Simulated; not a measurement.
Sb+, 50 electrons, occupied as [Kr] 4d10 5s2 5p2. All-electron calculation, scalar-relativistic Kohn-Sham, revPBE, spin-unpolarised, spherical densities, finite nucleus; Fermi nuclear charge, rms radius 4.6802 fm. Program: a radial shooting solver on a logarithmic mesh with Libxc functionals.

Local quantities along the radius. ELF = 1/(1 + alpha^2) is the electron localisation function; alpha = (tau - tau_W)/tau_unif compares the Pauli kinetic energy density with that of the uniform gas. tau is taken from the large components.

```
   r/bohr * ELF (the largest magnitude, 0.999, reaches the edge; | marks zero)
 0.002919 |                                                      *
 0.003425 |                                                      *
 0.003988 |                                                      *
 0.004679 |                                                      *
 0.005448 |                                                      *
 0.006393 |                                                      *
 0.007442 |                                                      *
 0.008664 |                                                      *
  0.01017 |                                                      *
  0.01184 |                                                      *
  0.01389 |                                                     *
  0.01617 |                                                    *
  0.01898 |                                                  *
  0.02209 |                                               *
  0.02592 |                                       *
  0.03018 |                             *
  0.03542 |                    *
  0.04123 |                 *
  0.04838 |                  *
  0.05633 |                        *
  0.06557 |                                *
  0.07695 |                                       *
  0.08958 |                                         *
   0.1051 |                                      *
   0.1224 |                              *
   0.1436 |                    *
   0.1672 |                *
   0.1962 |                      *
   0.2284 |                                 *
   0.2681 |                                        *
   0.3121 |                                         *
   0.3633 |                                   *
   0.4263 |                   *
   0.4963 |         *
   0.5824 |                *
    0.678 |                                 *
   0.7957 |                                         *
   0.9263 |                                        *
    1.087 |                                  *
    1.265 |                        *
    1.485 |                *
    1.729 |              *
    2.029 |                   *
    2.362 |                            *
     2.75 |                                 *
    3.227 |                              *
    3.756 |                     *
    4.408 |         *
    5.132 |  *
    6.022 |*
    7.011 *
    8.227 *
```

On this mesh the ELF has minima near r = 0.041, 0.17, 0.50, 1.7 bohr, which separate the shells, and maxima near 0.090 (0.76), 0.31 (0.76), 0.80 (0.76), 2.7 (0.61).

Timing: the run behind this took 0.12 s (wall time) on one thread of Arm Neoverse V2. The host was shared with other jobs.
